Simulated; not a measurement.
Species: the scandium ion Sc8+. Configuration: [Ne] 3s2 3p1. All-electron calculation, non-relativistic Kohn-Sham, TASK exchange with Perdew-Wang LDA correlation, spin-polarised, spherical densities, point nucleus; open shells are filled with parallel spins first; meta-GGA in the generalised Kohn-Sham scheme. Program: a radial shooting solver on a logarithmic mesh with Libxc functionals.

Local quantities along the radius. ELF = 1/(1 + alpha^2) is the electron localisation function; alpha = (tau - tau_W)/tau_unif compares the Pauli kinetic energy density with that of the uniform gas (summed over spins); s = |grad rho|/(2 (3 pi^2)^(1/3) rho^(4/3)) is the reduced gradient.

| r (bohr) | ELF | alpha | s |
|---|---|---|---|
| 0.005305 | 1.000 | 0.01394 | 0.3976 |
| 0.005934 | 1.000 | 0.01444 | 0.4011 |
| 0.006637 | 1.000 | 0.01503 | 0.4050 |
| 0.007483 | 1.000 | 0.01577 | 0.4097 |
| 0.00837 | 1.000 | 0.01659 | 0.4147 |
| 0.009362 | 1.000 | 0.01756 | 0.4204 |
| 0.01056 | 1.000 | 0.01879 | 0.4273 |
| 0.01181 | 1.000 | 0.02019 | 0.4346 |
| 0.01321 | 1.000 | 0.02187 | 0.4429 |
| 0.01477 | 0.999 | 0.02393 | 0.4524 |
| 0.01665 | 0.999 | 0.02667 | 0.4639 |
| 0.01863 | 0.999 | 0.02989 | 0.4763 |
| 0.02083 | 0.999 | 0.03396 | 0.4904 |
| 0.0233 | 0.998 | 0.03918 | 0.5066 |
| 0.02628 | 0.998 | 0.04654 | 0.5264 |
| 0.02939 | 0.997 | 0.05575 | 0.5477 |
| 0.03287 | 0.995 | 0.06821 | 0.5720 |
| 0.03677 | 0.993 | 0.08541 | 0.5997 |
| 0.04146 | 0.988 | 0.1118 | 0.6334 |
| 0.04637 | 0.979 | 0.1476 | 0.6686 |
| 0.05186 | 0.961 | 0.2002 | 0.7070 |
| 0.05848 | 0.925 | 0.2853 | 0.7498 |
| 0.06541 | 0.859 | 0.4055 | 0.7878 |
| 0.07316 | 0.747 | 0.5826 | 0.8174 |
| 0.08183 | 0.590 | 0.8330 | 0.8278 |
| 0.09226 | 0.418 | 1.179 | 0.8015 |
| 0.1032 | 0.304 | 1.513 | 0.7287 |
| 0.1154 | 0.251 | 1.727 | 0.6120 |
| 0.1291 | 0.256 | 1.704 | 0.4780 |
| 0.1456 | 0.325 | 1.440 | 0.3598 |
| 0.1628 | 0.445 | 1.116 | 0.2998 |
| 0.1821 | 0.589 | 0.8355 | 0.2893 |
| 0.2053 | 0.720 | 0.6243 | 0.3194 |
| 0.2297 | 0.800 | 0.5007 | 0.3731 |
| 0.2569 | 0.844 | 0.4293 | 0.4448 |
| 0.2873 | 0.863 | 0.3979 | 0.5331 |
| 0.324 | 0.858 | 0.4061 | 0.6486 |
| 0.3624 | 0.821 | 0.4667 | 0.7790 |
| 0.4053 | 0.722 | 0.6208 | 0.9304 |
| 0.4533 | 0.516 | 0.9687 | 1.084 |
| 0.5111 | 0.245 | 1.754 | 1.178 |
| 0.5717 | 0.117 | 2.745 | 1.074 |
| 0.6395 | 0.105 | 2.916 | 0.7819 |
| 0.7153 | 0.206 | 1.963 | 0.5453 |
| 0.8064 | 0.508 | 0.9840 | 0.5198 |
| 0.902 | 0.768 | 0.5504 | 0.6505 |
| 1.009 | 0.875 | 0.3781 | 0.8689 |
| 1.138 | 0.905 | 0.3248 | 1.197 |
| 1.272 | 0.889 | 0.3529 | 1.631 |
| 1.423 | 0.829 | 0.4544 | 2.268 |
| 1.592 | 0.690 | 0.6696 | 3.251 |
| 1.795 | 0.421 | 1.172 | 4.999 |
| 2.007 | 0.162 | 2.275 | 7.837 |
| 2.245 | 0.038 | 5.059 | 12.98 |
| 2.511 | 0.006 | 12.95 | 22.94 |
| 2.832 | 0.001 | 42.12 | 45.80 |
| 3.167 | 0.000 | 151.1 | 95.05 |

On this mesh the ELF has minima near r = 0.12, 0.64 bohr, which separate the shells, and maxima near 0.29 (0.86), 1.1 (0.90).

Time and hardware: the run behind this took 0.08 s of wall time on one thread (processor not recorded).
